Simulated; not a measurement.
A nudged elastic band was laid between two geometries of FH3Si + H5NSi (12 atoms, charge 0, multiplicity 1).

Level of theory: RKS B3LYP-D4/6-31G* in the program.

```yaml
movable_images: 7
climbing_image: yes
spring: 5.0 eV/Å²
optimiser: quadratic models (default)
start_path: through a guess of the saddle point
force_threshold: 0.05 eV/Å
iteration_limit: 60
end_points: relaxed
```

Image 0:

```xyz
12
Properties=species:S:1:pos:R:3
Si 0.410 0.042 -0.201
F 0.547 -0.929 1.095
H 1.754 0.054 -0.844
H 0.075 1.425 0.209
H -0.566 -0.509 -1.170
N -2.222 -0.224 1.378
H -2.877 -0.847 0.917
Si -2.854 1.204 2.152
H -3.722 0.981 3.349
H -1.695 2.026 2.586
H -3.666 1.942 1.149
H -1.521 -0.766 1.871
```

Image 8:

```xyz
12
Properties=species:S:1:pos:R:3
Si -0.451 0.346 -0.303
F -0.406 -1.415 2.477
H 0.600 1.000 0.507
H -0.796 1.218 -1.461
H 0.015 -0.964 -0.823
N -1.833 0.062 0.765
H -2.602 -0.434 0.316
Si -2.353 1.188 2.027
H -3.098 0.430 3.062
H -1.131 1.798 2.594
H -3.241 2.261 1.497
H -1.040 -1.089 1.835
```

Problem. Which bonds break or form, and what moves?

Solution. Bonds broken: Si1–F2, N6–H12. Bonds formed: Si1–N6, F2–H12. FH3Si + H5NSi becomes FH + H7NSi2.

Problem. Give the energies along the band, and the barrier.

Solution. It converged. The highest image is number 5 of 0 to 8, 1.45 eV above the first end and 0.68 eV above the last; the last end lies 0.77 eV above the first. A vibrational analysis at the climbing image gives one clearly imaginary mode, 716i cm⁻¹: a first-order saddle point. The orbitals stay closed-shell, which can raise the energy where a bond breaks towards radicals; this wasn't checked here.

```csv
image,path coordinate (Å),energy (eV),Si1–F2 (Å),N6–H12 (Å),Si1–N6 (Å)
0,0.00,0.00,1.62,1.01,3.08
1,0.89,0.00,1.62,1.01,3.05
2,1.77,0.04,1.62,1.01,2.97
3,2.66,0.36,1.63,1.01,2.70
4,3.55,0.80,1.69,1.02,2.18
5,4.43,1.45,2.08,1.22,1.89
6,5.04,0.97,2.64,1.61,1.80
7,5.65,0.80,3.13,1.74,1.77
8,6.26,0.77,3.29,1.76,1.77
```

Problem. What is the geometry of the highest image?

Solution. 
```xyz
12
Properties=species:S:1:pos:R:3:forces:R:3
Si -0.373 0.124 -0.054 0.01 -0.01 0.00
F 0.084 -1.198 1.491 0.02 0.00 0.00
H 0.704 0.965 0.514 -0.01 -0.01 -0.01
H -1.030 1.084 -1.019 -0.01 0.01 0.00
H -0.068 -1.019 -0.943 0.00 0.00 0.01
N -1.866 -0.119 1.085 0.02 -0.03 -0.03
H -2.629 -0.580 0.586 -0.01 0.02 0.00
Si -2.415 1.244 2.100 -0.01 0.01 0.01
H -3.391 0.730 3.093 0.00 0.00 0.00
H -1.209 1.775 2.772 0.00 0.00 0.00
H -3.057 2.289 1.265 0.00 0.00 0.00
H -1.087 -0.894 1.604 -0.01 0.01 0.00
```

Problem. What are the harmonic wavenumbers there?

Solution. 716i, 69, 84, 171, 288, 482, 545, 576, 616, 652, 711, 761, 842, 857, 933, 946, 964, 1038, 1055, 1071, 1132, 1461, 1830, 2108, 2257, 2268, 2276, 2290, 2306, 3503 cm⁻¹.

The run took 5.5 min on 2 threads of Arm Neoverse V1 (shared host), peak memory 0.18 GiB.
